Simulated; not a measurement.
Compare A (`C[Si]([SiH3])(Cl)Cl`) with its isomer B (`[SiH3]C[SiH](Cl)Cl`).

Computed with an electronic-structure code on PBE0-D4/def2-TZVP structures; ΔE is electronic, products minus reactants. CCSD(T)/CBS is the MP2 limit (def2-TZVPP, def2-QZVPP) plus CCSD(T) − MP2 in def2-TZVPP, frozen cores. DFT in def2-TZVPP. B3LYP here is the variant with VWN-RPA as its local correlation; programs differ in this. One conformer a species, not always the lowest.

Which is lower in electronic energy at CCSD(T)/CBS, and by how much? (Best estimate.)

The calculation gave: B, by 3.5 kJ/mol.

Give E(B) − E(A) in kJ/mol with BLYP-D4, B3LYP, CCSD(T)/def2-SVP, MP2/def2-TZVPP, r2SCAN-D4, ωB97M-V, CCSD(T)/def2-TZVPP. (Estimate.)

The program gave: BLYP-D4 5.9, B3LYP 2.2, CCSD(T)/def2-SVP -4.3, MP2/def2-TZVPP -9.7, r2SCAN-D4 2.6, ωB97M-V -6.6, CCSD(T)/def2-TZVPP -4.5. The order is the other way round with BLYP-D4, B3LYP, r2SCAN-D4.

Does the order hold for the free energy at 298.15 K (harmonic terms from PBE0-D4)? (Estimate.)

Computed: Yes: G(B) − G(A) = -6.6 kJ/mol, for one conformer each. Modes under 60 cm⁻¹, often nearly free rotors, make the harmonic entropy too high.

Largest T1 diagnostic: 0.010.

Leaving LDA and LC-ωPBE aside and taking each functional with its dispersion term where it has one, the values, not all of them listed here, spread over 17.9 kJ/mol, from ωB97M-V to PBE-D4. LDA lies −4.4 kJ/mol from PBE without D4. From BLYP to BHLYP (50 % exact exchange), in def2-TZVPP and without D4, E(B) − E(A) moves by −9.9 kJ/mol.

Wall times of runs on species here (11 atoms): BLYP-D4/def2-TZVPP single point (2 runs), 2.7 to 3.3 s each; CCSD(T)/def2-SVP single point (2 runs), 5.5 to 6.5 s each; MP2/def2-QZVPP single point (2 runs), 28 to 33 s each; CCSD(T)/def2-TZVPP single point (2 runs), 3.5 to 4.6 min each. They ran on 4 threads of Arm Neoverse V1 (where recorded). Some hosts were shared with other jobs. The program was a development build.
